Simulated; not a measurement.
Input (wB97X/def2-TZVPD):

Input:
```yaml
crystal:
  periodic: [false, false, false]
  atoms:
    - {symbol: B, position_ang: [-0.00000000, -0.00000000, -0.63426056]}
    - {symbol: O, position_ang: [-0.00000000, -0.00000000, -1.83903293]}
    - {symbol: Cl, position_ang: [0.00000000, 0.00000000, 1.05197449]}
basis:
  gaussian:
    orbitals: def2-TZVPD
hamiltonian:
  xc: {name: wB97X}
total_charge: -1
magnetization: {spin_polarized: true, initial_magnetization: 1}
```

Output:

```
Functional definition: wB97X
integrals: 0.05 GiB planned
638 factors; their error is unknown
integrals: 0.08 GiB planned
168 factors; integrals over basis functions are off by at most 9.3e-5 eV
mean field: 0.59 GiB planned
mean field evaluation 1: about -15245.0314 eV, gradient 2.3e1 eV
mean field evaluation 2: about -15244.3043 eV, gradient 3.3e1 eV
mean field evaluation 4: about -15247.8866 eV, gradient 1.1e0 eV
mean field evaluation 8: about -15247.9183 eV, gradient 1.2e-1 eV
mean field evaluation 16: about -15247.9412 eV, gradient 3.6e-3 eV
mean field evaluation 32: about -15247.3069 eV, gradient 3.1e0 eV
integrals: 0.12 GiB planned
a density is far from that of the atoms, so the factors are made again for it
805 factors; integrals over basis functions are off by at most 1.3e-3 eV
194 factors; integrals over basis functions are off by at most 4.0e-5 eV
mean field: 0.70 GiB planned
mean field -15247.94139224 eV, -560.3515107390 hartree, gradient 1.4e-5 eV, S^2 0.750797; 0 other end points of the search recorded, 0 dependent functions left out
reference -15247.94139516 eV, -560.3515108462 hartree; 16, 15 occupied and 107, 108 virtual orbitals, 805 factors
Total energy: -15247.94139516 eV, -560.3515108462 hartree
```

This state (charge -1, doublet) is run at the relaxed geometry of the species with charge 0 and multiplicity 1.
